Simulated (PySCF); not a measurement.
Isomers of C5H12O2Si, one GFN2-xTB conformer each. Single-point energies are computed at PBE0/pcSseg-1 (PySCF, gas phase, no added dispersion term), electronic only.

```json
{"SMILES": "C/C=C\\[SiH](OC)OC", "GFN2-xTB relative energy (kJ/mol)": "0.0"}
{"SMILES": "CC(C)O[Si@H](C)C=O", "GFN2-xTB relative energy (kJ/mol)": "108.8"}
{"SMILES": "CO[SiH2][C@H]1CCCO1", "GFN2-xTB relative energy (kJ/mol)": "9.6"}
{"SMILES": "C[Si]1(C)C[C@H](O)CO1", "GFN2-xTB relative energy (kJ/mol)": "50.4"}
{"SMILES": "C=C(CO)O[SiH2]CC", "GFN2-xTB relative energy (kJ/mol)": "85.1"}
{"SMILES": "COC[C@H]1CC[SiH2]O1", "GFN2-xTB relative energy (kJ/mol)": "14.4"}
```

Conformers: `[CH3:1]/[CH:2]=[CH:3]\[SiH:4]([O:5][CH3:6])[O:7][CH3:8]` with C2–C3–Si4–O5 -54°, C3–Si4–O5–C6 -48°, C3–Si4–O7–C8 179°; `[CH3:1][CH:2]([CH3:3])[O:4][Si@H:5]([CH3:6])[CH:7]=[O:8]` with C1–C2–O4–Si5 -168°, C2–O4–Si5–C6 -70°, O4–Si5–C7–O8 178°; `[CH3:1][O:2][SiH2:3][C@H:4]1[CH2:5][CH2:6][CH2:7][O:8]1` with C1–O2–Si3–C4 177°, O2–Si3–C4–C5 69°, Si3–C4–C5–C6 88°, C4–C5–C6–C7 35°, C5–C6–C7–O8 -34°, C6–C7–O8–C4 19°; `[CH3:1][Si:2]1([CH3:3])[CH2:4][C@H:5]([OH:6])[CH2:7][O:8]1` with C4–C5–O6–H -65°, C1–Si2–C4–C5 -98°, Si2–C4–C5–O6 88°, C4–C5–C7–O8 41°, C5–C7–O8–Si2 -30°; `[CH2:1]=[C:2]([CH2:3][OH:4])[O:5][SiH2:6][CH2:7][CH3:8]` with C1–C2–C3–O4 -134°, C2–C3–O4–H 63°, C1–C2–O5–Si6 166°, C2–O5–Si6–C7 -81°, O5–Si6–C7–C8 -37°; `[CH3:1][O:2][CH2:3][C@H:4]1[CH2:5][CH2:6][SiH2:7][O:8]1` with C1–O2–C3–C4 179°, O2–C3–C4–C5 65°, C3–C4–C5–C6 159°, C4–C5–C6–Si7 -33°, C5–C6–Si7–O8 19°, C6–Si7–O8–C4 2°.

What does PBE0/pcSseg-1 give for the same structures?

```csv
SMILES,PBE0/pcSseg-1 E (Eh),PBE0/pcSseg-1 (kJ/mol),GFN2-xTB (kJ/mol),point group
C[Si]1(C)C[C@H](O)CO1,-637.18412,0.0,50.4,C1
C/C=C\[SiH](OC)OC,-637.16219,57.6,0.0,C1
CC(C)O[Si@H](C)C=O,-637.14609,99.9,108.8,C1
COC[C@H]1CC[SiH2]O1,-637.13689,124.0,14.4,C1
CO[SiH2][C@H]1CCCO1,-637.12865,145.6,9.6,C1
C=C(CO)O[SiH2]CC,-637.12475,155.9,85.1,C1
```

GFN2-xTB puts C/C=C\[SiH](OC)OC lowest instead; measured from each level's own lowest isomer, the values differ by up to 136.0 kJ/mol (CO[SiH2][C@H]1CCCO1: 9.6 against 145.6). As drawn, the highest has a C=C bond outside aromatic rings, which the lowest lacks. Neighbours about 10 kJ/mol apart or less (CO[SiH2][C@H]1CCCO1 and C=C(CO)O[SiH2]CC) can change places with a better method, another conformer or zero-point energy.

Which frontier levels, dipoles and rotational constants go with these structures?

| SMILES | HOMO (eV, PBE0/pcSseg-1) | LUMO (eV) | dipole (D) | A, B, C (MHz) |
| --- | --- | --- | --- | --- |
| C[Si]1(C)C[C@H](O)CO1 | -7.46 | 0.99 | 1.73 | 2627, 1331, 1196 |
| C/C=C\[SiH](OC)OC | -7.51 | -0.17 | 1.10 | 2492, 1122, 874.1 |
| CC(C)O[Si@H](C)C=O | -6.65 | -1.21 | 3.77 | 2932, 923.5, 751.1 |
| COC[C@H]1CC[SiH2]O1 | -7.43 | 0.70 | 0.98 | 4723, 843.3, 751.7 |
| CO[SiH2][C@H]1CCCO1 | -6.68 | 0.92 | 1.71 | 4267, 904.4, 832.9 |
| C=C(CO)O[SiH2]CC | -6.81 | 0.34 | 1.86 | 2339, 1168, 1068 |

As an exercise, what shares would exp(−E/RT) give at 2000 K from these electronic energies alone (no entropy, no degeneracies)?

RT = 16.629 kJ/mol: C[Si]1(C)C[C@H](O)CO1 96.7 %, C/C=C\[SiH](OC)OC 3.0 %, CC(C)O[Si@H](C)C=O 0.2 %, COC[C@H]1CC[SiH2]O1 0.1 %, CO[SiH2][C@H]1CCCO1 under 0.1 %, C=C(CO)O[SiH2]CC under 0.1 %.

Time and hardware: 6 timed runs behind this (PBE0/pcSseg-1 NMR shielding; inputs of 20 atoms) took 36 to 87 s of wall time each (median 65 s), on one thread of various Arm Neoverse processors. The hosts were shared with other jobs, which can slow a run.
